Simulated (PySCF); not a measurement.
**C₆ coefficients of unlike pairs at UHF**

Calculated with PySCF 2.14 from the dipole response of each species, C₆(A,B) = (3/π) ∫ α_A(iu) α_B(iu) du, in atomic units, from isotropic polarisabilities. For ions this is the dispersion term alone; charge-induced terms of lower order in 1/R come first.

```
species                configuration                                                                                              basis      relativity  α (bohr³)  C₆ (like pair)
   At³⁺  [Xe] 4f14 5d10 6s2 6p2 (3P)  aug-cc-pVQZ-PP with one added diffuse shell each of s, p, d, f, g type with ECP60MDF (8s8p6d4f3g)  core potential      11.54           78.09
   Be²⁺                     1s2 (1S)                                                                        aug-cc-pVQZ-DK (6s5p4d3f2g)   spin-free X2C    0.05058         0.01006
   Ar²⁺            [Ne] 3s2 3p4 (3P)                    x2c-QZVPPall with one added diffuse shell each of s, p, d, f type (10s7p5d3f1g)   spin-free X2C      4.779           16.75
   Ag³⁺                [Kr] 4d8 (3F)                               def2-TZVPPD with the def2 core potential (28 electrons) (6s4p3d2f1g)  core potential      3.222           13.86
```

Problem. Estimate C₆ for Ag³⁺ with At³⁺.

Solution. The integral gives 30.91. The combination rule 2 C_A C_B / (C_A α_B/α_A + C_B α_A/α_B) gives 30.30 and the geometric mean 32.90.

No spin-orbit coupling is included, so At³⁺, close to jj coupling, stand for model states.

The other pairs:

```json
{"pair": "Ag³⁺, Be²⁺", "C₆": "0.3356"}
{"pair": "Be²⁺, At³⁺", "C₆": "0.6573"}
{"pair": "Ar²⁺, At³⁺", "C₆": "36.02"}
{"pair": "Ag³⁺, Ar²⁺", "C₆": "14.51"}
{"pair": "Ar²⁺, Be²⁺", "C₆": "0.3083"}
```
